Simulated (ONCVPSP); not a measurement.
**How hard is this Fm (Z = 100) ONCV potential?**

| Property | Result |
| --- | --- |
| Element | fermium (Fm) |
| Generator | ONCVPSP 4.0.1 |
| Type | optimised norm-conserving Vanderbilt (ONCV) |
| Functional | PBE |
| Relativity | scalar-relativistic |
| Frozen core | [Xe] 4f14 |
| Valence charge | 32 |
| Reference configuration | 5d10 5f11 6s2 6p6 (charge +3) |
| Partial waves | 6s: rc 2.05 bohr, ncon 4, nbas 7, qcut 7.7 1/bohr, 2 projectors, debl 1.6 Ha; 6p: rc 1.65 bohr, ncon 5, nbas 9, qcut 6 1/bohr, 2 projectors, debl 2.4 Ha; 5d: rc 0.75 bohr, ncon 4, nbas 8, qcut 13.5 1/bohr, 2 projectors, debl 1.8 Ha; 5f: rc 1.35 bohr, ncon 5, nbas 10, qcut 11.9 1/bohr, 2 projectors, debl 2.7 Ha |
| Local potential | polynomial inside 0.70 bohr (lpopt 5, dvloc0 6 Ha) |
| Core correction | Teter function, fcfact 4.5, rcfact 1.55 |

In the s channel the program set the typed energies aside and used -3.291, 0.050 Ha. In the d channel the program set the typed energies aside and used -6.151, 0.250 Ha.

For each optimised wave give the share of its norm inside rc, the residual kinetic energy above qcut (Ha) and the cutoffs (Ha) for errors of 10, 1, 0.1 and 0.01 mHa per electron.

```
         wave  norm inside rc  residual KE  10 mHa  1 mHa  0.1 mHa  0.01 mHa
           6s           0.967      6.5e-08    13.8   18.0     21.5      24.3
s projector 2           0.069      3.5e-08    11.7   16.7     20.6      23.7
           6p           0.624      1.6e-03    14.1   20.7     81.2      96.5
p projector 2           0.042      5.3e-04    11.0   16.8     31.1     102.7
           5d           0.542      1.5e-03    50.6   97.7    341.9     412.3
d projector 2           0.013      2.2e-04    36.5   48.0    276.2     532.0
           5f           0.781      8.4e-05    54.0   62.4     70.7     204.9
f projector 2           0.037      3.7e-05    46.8   58.4     67.5      93.1
```

The occupied waves need 98 Ha and 342 Ha for 1 and 0.1 mHa. Note: ghosts flagged at negative energy: s at -986.8 eV, p at -474.6 eV; GHOST(+) flagged for s at 45.6 eV. A true bound ghost makes a file unfit for plane-wave use.

The ONCVPSP run behind this took 10 s (wall time) on one thread (processor not recorded).
